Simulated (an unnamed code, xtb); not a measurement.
Isomers of C3H10GeSSi in order of energy

6 gas-phase structures of C3H10GeSSi, from a drawn sample of its isomers (lower ones may exist). Each was relaxed with GFN2-xTB; where two conformers were screened, the lower at r2SCAN-D4/def2-SVP//GFN2-xTB is listed:

A. `C=C[SiH2]S[CH2][GeH3]`, a singlet
B. `C[S][GeH2][SiH]1CC1`, a singlet
C. `C=C(C)[S][GeH2][SiH3]`, a singlet
D. `C[S][GeH2]/[CH]=C\[SiH3]`, a singlet
E. `C=C([CH2][GeH3])S[SiH3]`, a singlet
F. `C=[CH][GeH2][S][SiH2]C`, a singlet

Task: Make a reasoned guess at their ranking by r2SCAN-D4/def2-SVP//GFN2-xTB single-point energy.

Result: Calculated order at r2SCAN-D4/def2-SVP//GFN2-xTB: F (0.0), C (91.2), B (105.1), A (122.1), D (127.6), E (130.2) kJ/mol. Less than 1 kcal/mol parts D and E, so the order within that pair means little.

Energies above the lowest of each column, in kJ/mol; the last columns are at r2SCAN-D4/def2-SVP geometries and were run for some of them only (a dash: not run or not comparable):

```
structure  GFN2-xTB  HF/STO-3G  r2SCAN-D4/def2-SVP//GFN2-xTB  r2SCAN-D4/def2-SVP  CCSD(T)/def2-SVP + ΔMP2/def2-TZVPP
        F       1.0        0.0                           0.0                 0.0                                 0.0
        C       0.0       67.5                          91.2                87.5                               105.3
        B     102.3       70.2                         105.1               105.7                               127.7
        A     106.6      101.7                         122.1                   –                                   –
        D      88.6       86.8                         127.6                   –                                   –
        E      44.2      107.6                         130.2                   –                                   –
```

Every level run on F puts it lowest or level with the lowest. Flexible structures stand in one conformer each, not always the lowest. Frequencies (GFN2-xTB) were run for B, C, F alone. The ΔMP2 step shifts differences by up to 16.6 kJ/mol, which makes them less sure. ΔMP2 is the change of the MP2 energy from the smaller to the larger basis.

Over these structures GFN2-xTB departs from r2SCAN-D4/def2-SVP//GFN2-xTB by 33.2 kJ/mol on average once a common shift is removed. The r2SCAN-D4/def2-SVP//GFN2-xTB energy: about 2.7 s on a shared host (unnamed code, xtb 6.7.1).

Hardware used for the timed runs behind this: 4 threads of Arm Neoverse V2. The machines were shared, and the unnamed code was a development build.
